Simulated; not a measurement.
The gradient vanishes at this geometry of [SiH2F3]− (point group Cs).

```xyz
6

Si    -0.0382    -0.0382    -0.0438
F     -0.0238    -0.0238     1.6100
F      1.6253    -0.0304    -0.4065
F     -0.0304     1.6253    -0.4065
H     -1.5518     0.0190    -0.3766
H      0.0190    -1.5518    -0.3766
```
Charge -1, spin multiplicity 1.

Question: Minimum or saddle, according to PBE-D3(BJ)/def2-TZVPD, restricted as run?

Answer: First-order saddle, 204i cm⁻¹. Modes (cm⁻¹): 204i, 311, 437, 449, 620, 690, 742, 894, 902, 1191, 1759, 1894. The lowest imaginary mode moves mainly H6, H5. Stepping along it and relaxing lowers the energy by 12.07 kJ/mol: the bonds are kept, in a shape that is trigonal bipyramidal, trans F/H (that point against this one: sorted bond angles differing by up to 36°), and the point group is then Cs (minimum). The finite-difference Hessian keeps the D3 coordination weights fixed. Another start of this set ends 23.72 kJ/mol lower than the final point (trigonal bipyramidal, trans F/F; that end against this one: F–Si 1.66/1.74 against 1.68/1.72 Å; H–Si 1.51 against 1.53/1.55 Å; sorted bond angles differing by up to 60°; C2v).
